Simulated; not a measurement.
Ideal-gas functions of C2H4BP, SMILES `C#CBP` at 298.15 K and 1 bar, from a frequency run at PBE0-D4/def2-TZVP.

Molar mass 69.84 g/mol, point group C1 (symmetry number 1), electronic degeneracy 1, moments of inertia 18.646, 189.977, 205.868 u Å². Harmonic wavenumbers (cm⁻¹, unscaled): 142, 206, 349, 401, 475, 623, 648, 774, 786, 815, 919, 1089, 1142, 2160, 2451, 2471, 2636, 3468.

Use S(trans) = R[1.5 ln M + 2.5 ln T − 1.1517]; rotational temperatures θ = 24.2544 K / I; S(rot) = R[ln(√π/σ · √(T³/θAθBθC)) + 1.5]; for each mode x = 1.438777 ν̃/T, S = R[x/(eˣ − 1) − ln(1 − e⁻ˣ)] and H = RT x/(eˣ − 1); 1 cm⁻¹ = 0.0119627 kJ/mol; R = 8.31446 J/(mol·K).

Question: By hand: the entropy, in J/(mol·K).

Answer: Translation 161.8. Rotation: θ = 1.3008, 0.1277, 0.1178 K, giving 104.6. Vibration, mode by mode: 11.62, 8.70, 4.90, 4.01, 3.03, 1.72, 1.57, 0.96, 0.92, 0.82, 0.54, 0.27, 0.22, 0.00, 0.00, 0.00, 0.00, 0.00, in all 39.3. Electronic 0.0. Sum 305.7 J/(mol·K).

Question: By hand: H − E and G − E in kJ/mol, counted from the electronic energy.

Answer: Zero-point energy ½ × 21555 × 0.0119627 = 128.9; thermal vibration 7.2; translation, rotation and pV give 4 RT = 9.9. H − E = 146.0 kJ/mol, and G − E = 146.0 − 298.15 × 305.7/1000 = 54.9 kJ/mol.

Vibration gives 13 % of the entropy, 11.6 J/(mol·K) of it from the mode under 150 cm⁻¹: soft modes count most, and the harmonic formula is weakest for them. The sum counts one conformer and one mirror image; others add a mixing term.

Wall times of runs on this molecule (8 atoms): PBE0-D4/def2-TZVP relaxation, 21 s; PBE0-D4/def2-TZVP vibrational analysis, 94 s. They ran on 2 threads of Arm Neoverse V1. The hosts were shared, and the program was a development build.
